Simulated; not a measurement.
Results of a calculation; reference values are marked as such.
All-electron atom: Ac2+ in [Rn] 7s1 (the NIST ground configuration).

Code: a radial shooting solver on a logarithmic mesh with Libxc functionals. Model: non-relativistic Kohn-Sham, revTPSS, spin-polarised, spherical densities, point nucleus; open shells are filled with parallel spins first (spin-orbit coupling, left out, can overturn this in heavy ions); meta-GGA in the generalised Kohn-Sham scheme; relativity is left out, which matters for an element this heavy.

Energy parts (hartree):
total: -23723.2381
kinetic: 23718.2622
electron-nucleus: -56247.8243
Hartree: 9216.0246
exchange-correlation: -409.7007

Orbitals (lengths in bohr, moments of r in powers of bohr; r(max) is where P^2 peaks):
orbital  occ.  eigenvalue (hartree)   r(max)
1s up       1             -3447.637  0.01128
1s down     1             -3447.637  0.01128
2s up       1             -593.6477  0.06109
2s down     1             -593.6475  0.06109
2p up       3             -573.3709  0.04732
2p down     3             -573.3708  0.04732
3s up       1             -147.9956   0.1655
3s down     1             -147.9954   0.1655
3p up       3             -138.2140   0.1552
3p down     3             -138.2138   0.1552
3d up       5             -120.0776   0.1212
3d down     5             -120.0774   0.1212
4s up       1             -36.80279   0.3628
4s down     1             -36.80257   0.3628
4p up       3             -32.35473   0.3600
4p down     3             -32.35449   0.3600
4d up       5             -24.12347   0.3482
4d down     5             -24.12319   0.3482
4f up       7             -12.79385   0.2985
4f down     7             -12.79352   0.2985
5s up       1              -8.27719   0.7578
5s down     1              -8.27678   0.7578
5p up       3              -6.61414   0.7844
5p down     3              -6.61355   0.7844
5d up       5              -3.75186   0.8527
5d down     5              -3.75054   0.8527
6s up       1              -1.70956    1.645
6s down     1              -1.70618    1.646
6p up       3              -1.24794    1.797
6p down     3              -1.24367    1.796
7s up       1              -0.49476    3.825
7s down     0              -0.46430    3.801

The highest occupied level is 7s up at -13.463 eV. The electron density at the nucleus is 5.084e+05 e/bohr^3. For comparison, the ionisation energy in NIST's Atomic Spectra Database is 17.44 eV (semi-empirical). In exact Kohn-Sham theory the highest level is minus the ionisation energy, but local and semilocal functionals leave it too shallow, through self-interaction and a potential that decays too fast; potentials with the right tail come closer. Spin moment in Bohr magnetons: 1.

Time and hardware: the run behind this took 0.33 s on one thread (processor not recorded).
